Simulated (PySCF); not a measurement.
15N chemical shifts

[PySCF 2.14.0 with density-fitted response routines: σ from GIAO-PBE0/pcSseg-1; GFN2-xTB geometry; a single conformation; equivalent nuclei averaged; no relativistic terms; no solvent model]

Shieldings were converted by a linear fit to measured shifts: 15N: δ = -148.07 − 0.921σ (rms 6.3 ppm, 71 shifts vs CH3NO2, solution or neat liquid). A few per cent of atoms miss by over 2 rms, more outside the fitted compound classes.

(1) Give the 15N shifts of `C1CC([C@@H]2CN[SiH2]C2)C1`, `CC[C@@H]1C[C@@H](C#N)[C@H]1F`, `C=C[SiH2]C[C@@](C)(N)C=C`.

(2) Match the shifts -122.8, -339.3, -374.3 ppm to `CN(C)[SiH2]Cl`, `C=C[C@@H]1CCC[C@H]1C#N`, `CNCc1ccccc1`.

Answers

(1) 
```csv
compound,environment,δ (ppm)
C1CC([C@@H]2CN[SiH2]C2)C1,"nitrogen bonded to C, Si, H, in a 5-membered ring",-374.0
CC[C@@H]1C[C@@H](C#N)[C@H]1F,nitrile nitrogen,-111.4
C=C[SiH2]C[C@@](C)(N)C=C,amine nitrogen,-334.9
```

(2) -122.8: C=C[C@@H]1CCC[C@H]1C#N (nitrile nitrogen); -339.3: CNCc1ccccc1 (amine nitrogen); -374.3: CN(C)[SiH2]Cl (nitrogen bonded to 2 C, Si).

Run times: 6 timed runs behind this (PBE0/pcSseg-1 NMR shielding; inputs of 13 to 24 atoms) needed 22 to 65 s of wall time each (median 43 s), on one thread of Arm Neoverse V1 or Intel Xeon 6975P-C (where recorded). Some hosts were shared with other jobs, which can slow a run.
